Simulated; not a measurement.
Valence configurations of Sg (all share [Rn]). Calculated with a radial shooting solver on a logarithmic mesh with Libxc functionals: scalar-relativistic Kohn-Sham, r2SCAN, spin-polarised, spherical densities, finite nucleus; open shells are filled with parallel spins first (spin-orbit coupling, left out, can overturn this in heavy ions); meta-GGA in the generalised Kohn-Sham scheme; Fermi nuclear charge, rms radius 5.97 fm (estimated from 0.836 A^(1/3) + 0.57 fm). Energies are relative to 5f14 6d4 7s2; eigenvalues in eV for spin up.

valence               E (eV)  moment (Bohr magnetons)    e(5f)    e(6d)   e(7p)    e(7s)
5f14 6d4 7s2           0.000                        4  -30.084   -4.674       -   -7.859
5f14 6d5 7s1           0.127                        6  -28.480   -4.110       -   -7.727
5f14 6d3.5 7s2 7p0.5   1.887                        4  -31.895   -5.876  -1.863   -8.787
5f14 6d4 7s1 7p1       3.582                        6  -31.859   -6.393  -2.426   -9.515
5f14 6d3 7s2 7p1       4.018                        4  -33.673   -6.999  -2.501   -9.647
5f14 6d6               7.075                        4  -28.008   -3.563       -        -
5f14 6d4 7p2          10.685                        6  -33.736   -7.752  -3.267        -
5f13 6d5 7s1 7p1      30.382                        8  -37.711   -7.586  -2.429   -9.947
5f13 6d4 7s2 7p1      32.147                        6  -39.707   -8.404  -2.529  -10.208
5f12 6d4 7s2 7p2      71.625                        8  -49.596  -12.239  -3.747  -12.463

NIST lists [Rn] 5f14 6d4 7s2 as the ground configuration; this level of theory agrees among the configurations tried. The energies are those of spherical high-spin densities, not of single terms.

Time and hardware: 10 timed runs behind this took 0.3 to 0.35 s of wall time each (median 0.32 s), on one thread of AMD EPYC 7R43. The hosts were shared with other jobs, which can slow a run.
